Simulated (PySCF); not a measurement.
## Computed properties of In(H)2(Cl)(SH2) (ClH₄InS), SMILES S.[Cl][InH2] (of its parts, which are bonded in the computed structure), neutral, multiplicity 1

In(H)2(Cl)(SH2) (ClH4InS), SMILES S.[Cl][InH2] (of its parts, which are bonded in the computed structure), neutral, multiplicity 1. The structure is a stationary point at B3LYP-D3(BJ)/def2-SVP. The def2 effective core potentials stand for the cores of In; spin–orbit coupling is left out. Other conformers were not sampled. All values are computed for the isolated molecule unless a solvent is named; none is compared with measurement here.

**Structure.** All 15 harmonic modes at B3LYP-D3(BJ)/def2-SVP (PySCF) are real, so it is a minimum.

**Vibrations.** The strongest infrared lines (harmonic, unscaled, degenerate partners summed) lie at 1814 cm⁻¹ (233 km/mol, H 99 %), 561 cm⁻¹ (190 km/mol, H 98 %), 594 cm⁻¹ (153 km/mol, H 98 %). The softest mode is at 96 cm⁻¹ and the zero-point energy is 19.3 kcal/mol.

**Electronic structure.** PBE0/def2-TZVPD (PySCF) places the frontier levels at -7.93 and -1.04 eV, a gap of 6.89 eV, and gives a dipole moment of 3.37 D and a mean polarisability of 80.1 bohr³.

**Excitations.** TDA-CAM-B3LYP/def2-SVPD (PySCF) has S1 at 6.01 eV (206 nm, f = 0.001, dark); the most intense of the 10 singlets computed lies at 7.02 eV (f = 0.08). T1 (TDA) is at 5.63 eV, 0.38 eV under S1. No vertical singlet excitation falls in the visible range (under 3.1 eV).
